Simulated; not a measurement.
Family: H-ended zinc-blende AlN [110] rods of face-fused cages. All species are isolated molecules in the gas phase. Each species was relaxed from one start; no search for lower structures was made at this level.

Method: the program with PBE-D3(BJ)/def2-SVP.

```csv
species,LUMO (eV),vertical ionisation energy (Delta-SCF) (eV),dipole moment (D),HOMO (eV)
Al7N7H20 rod of 2 cages,-0.92,7.64,7.68,-5.77
Al11N11H28 rod of 4 cages,-1.57,7.22,15.27,-5.38
Al15N15H36 rod of 6 cages,-2.42,6.67,30.29,-4.74
Al19N19H44 rod of 8 cages,-2.70,6.33,41.14,-4.47
Al23N23H52 rod of 10 cages,-2.89,6.04,54.44,-4.21
```
